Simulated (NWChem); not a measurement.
```tsv
	SMILES	formula	geometry optimised at
A	[Li][Cl]	LiCl	PBE0/def2-SVP
B	N[Te][SiH3]	SiNH5Te	PBE0/def2-SVP
C	S[Se]N	NH3SeS	PBE0/def2-SVP
D	[Be]([SiH3])[NH2]	BeSiNH5	PBE0/def2-SVP
```

Problem. Rank by lowest singlet excitation energy, lowest first, as NWChem gives it at B3LYP/def2-SVPD, TDA; def2 core potentials past Kr. Flexible species stand in one conformer each, which need not be the lowest.

Solution. B (3.48 eV), C (4.21 eV), A (4.46 eV), D (5.16 eV)
